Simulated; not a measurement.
Reactions of C3H3FO (`C#COCF`).

Isolated molecules relaxed with PBE0-D4/def2-TZVP; ΔE leaves out vibrations. CBS: MP2 limit from def2 TZ/QZ plus the TZ coupled-cluster correction, frozen cores. This one scheme is used for every species. For As, Se outer-core shells are correlated without core-valence functions, which leaves a few kJ/mol of doubt a bond. Scalar relativity is left out up to krypton. One conformer a species, not always the lowest.

Order these by ΔE at CCSD(T)/CBS, lowest first. (Estimate.)
A. `C#COCF` + `N[AsH][SiH3]` → `C#CN[AsH][SiH3]` + `OCF`
B. `C#COCF` + `[SiH3]S` → `C#CS[SiH3]` + `OCF`
C. `C#COCF` + ethanol → `CCOCF` + `C#CO`
D. `C#COCF` + `B[SeH]` → `B[Se]CF` + `C#CO`

B (-17.7 kcal/mol), A (-13.6 kcal/mol), C (-6.5 kcal/mol), D (-3.7 kcal/mol).

Largest T1 diagnostic: 0.013, for `C#CO`.

Wall-clock times of runs on species here: PBE0-D4/def2-TZVP vibrational analysis (11 runs), 10 s to 5.2 min each. They ran on 2 to 4 threads of various AMD EPYC and Arm Neoverse processors (where recorded). Some shared hosts; development build.
